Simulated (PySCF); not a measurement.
NO, charge -1, singlet, at a GFN2-xTB geometry (a state made from the parent by changing its charge) (in this run its highest filled SCF level lies above zero, so its values depend strongly on the basis, on diffuse functions most of all); PySCF with TPSSH/aug-cc-pVDZ.

Input for PySCF:
```python
from pyscf import gto, scf, dft

mol = gto.Mole()
mol.atom = '''
    N    -0.00000000   -0.00000000   -0.69049269
    O     0.00000000    0.00000000    0.60418110
'''
mol.basis = 'aug-cc-pvdz'
mol.charge = -1
mol.verbose = 4
mol.build()

mf = dft.RKS(mol)
mf.xc = 'tpssh'
mf.kernel()
```

Output, abridged:

```
PySCF version 2.14.0

[INPUT] verbose = 4
[INPUT] num. atoms = 2
[INPUT] num. electrons = 16
[INPUT] charge = -1
[INPUT] spin (= nelec alpha-beta = 2S) = 0
[INPUT] symmetry False subgroup None
[INPUT] Mole.unit = angstrom
[INPUT] Symbol           X                Y                Z      unit          X                Y                Z       unit  Magmom
[INPUT]  1 N      0.000000000000   0.000000000000  -0.690492690000 AA    0.000000000000   0.000000000000  -1.304842075114 Bohr   0.0
[INPUT]  2 O      0.000000000000   0.000000000000   0.604181100000 AA    0.000000000000   0.000000000000   1.141736808638 Bohr   0.0

nuclear repulsion = 22.8891046072077
number of shells = 16
number of NR pGTOs = 70
number of NR cGTOs = 46
basis = aug-cc-pvdz
ecp = {}

******** <class 'pyscf.dft.rks.RKS'> ********
method = RKS
initial guess = minao
damping factor = 0
level_shift factor = 0
DIIS = <class 'pyscf.scf.diis.CDIIS'>
diis_start_cycle = 1
diis_space = 8
diis_damp = 0
SCF conv_tol = 1e-09
SCF conv_tol_grad = None
SCF max_cycles = 50
direct_scf = True
direct_scf_tol = 1e-13
XC library pyscf.dft.libxc version 7.1.2
    S. Lehtola, C. Steigemann, M. J. T. Oliveira, and M. A. L. Marques,  SoftwareX 7, 1–5 (2018)
XC functionals = tpssh
    V. N. Staroverov, G. E. Scuseria, J. Tao, and J. P. Perdew,  J. Chem. Phys. 119, 12129 (2003)
radial grids:
    Treutler-Ahlrichs [JCP 102, 346 (1995); DOI:10.1063/1.469408] (M4) radial grids

becke partition: Becke, JCP 88, 2547 (1988); DOI:10.1063/1.454033
pruning grids: <function nwchem_prune>
grids dens level: 3
symmetrized grids: False
atomic radii adjust function: <function treutler_atomic_radii_adjust>
small_rho_cutoff = 0
Set gradient conv threshold to 3.16228e-05
Initial guess from minao.
tot grids = 27984
init E= -129.868239860437

WARN: HOMO -0.153475945192136 == LUMO -0.153475945192134

cycle= 1 E= -129.778039100117  delta_E= 0.0902  |g|= 0.633  |ddm|=  1.7
  HOMO = 0.245693210498748  LUMO = 0.254302821065995  gap/eV = 0.23428
cycle= 2 E= -128.284379166615  delta_E= 1.49  |g|= 2.22  |ddm|=  132
  HOMO = 0.112546036622656  LUMO = 0.132593061228925  gap/eV = 0.54551
cycle= 3 E= -129.87085620119  delta_E= -1.59  |g|= 0.115  |ddm|=  132
  HOMO = 0.139786402990919  LUMO = 0.164576451285204  gap/eV = 0.67457
cycle= 4 E= -129.874206391937  delta_E= -0.00335  |g|= 0.0658  |ddm|= 0.45
  HOMO = 0.126948142673171  LUMO = 0.152524924750972  gap/eV = 0.69598
cycle= 5 E= -129.874685582384  delta_E= -0.000479  |g|= 0.0468  |ddm|= 0.145
  HOMO = 0.132345989114906  LUMO = 0.158008238817362  gap/eV = 0.69831
cycle= 6 E= -129.875194469307  delta_E= -0.000509  |g|= 0.00844  |ddm|= 0.0842
  HOMO = 0.130220227067797  LUMO = 0.155930881884424  gap/eV = 0.69962
cycle= 7 E= -129.875215218924  delta_E= -2.07e-05  |g|= 0.000781  |ddm|= 0.0162
  HOMO = 0.13003584042165  LUMO = 0.15575936740797  gap/eV = 0.69997
cycle= 8 E= -129.875215381057  delta_E= -1.62e-07  |g|= 7.97e-05  |ddm|= 0.000965
  HOMO = 0.130020614040374  LUMO = 0.155744436934839  gap/eV = 0.69998
cycle= 9 E= -129.87521538292  delta_E= -1.86e-09  |g|= 1.22e-05  |ddm|= 0.000111
  HOMO = 0.13002010391222  LUMO = 0.15574368733093  gap/eV = 0.69997
cycle= 10 E= -129.875215382951  delta_E= -3.14e-11  |g|= 2.71e-06  |ddm|= 1.4e-05
  HOMO = 0.130020116797633  LUMO = 0.155743718931917  gap/eV = 0.69997
Extra cycle  E= -129.875215382938  delta_E= 1.31e-11  |g|= 8.82e-06  |ddm|= 1.05e-05
converged SCF energy = -129.875215382938
```
